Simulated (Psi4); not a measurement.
Rh (SMILES [Rh]), quartet (all electrons, no relativity).

Input for Psi4:
```
memory 2 GB

molecule {
0 4
Rh    0.00000000    0.00000000    0.00000000
}

set {
  basis 3-21g
  reference uks
  scf_type pk
}

energy('svwn')
print_variables()
```

Question: Give the total energy at the level SVWN/3-21G (Psi4 1.11).

Answer: -4662.597218 Ha

Question: Predict the number of basis functions from SVWN/3-21G.

Answer: 39

Question: Estimate the <S^2> that SVWN/3-21G returns for this input.

Answer: 3.750

These values belong to the state on which the SCF converged, which isn't shown to be the lowest.
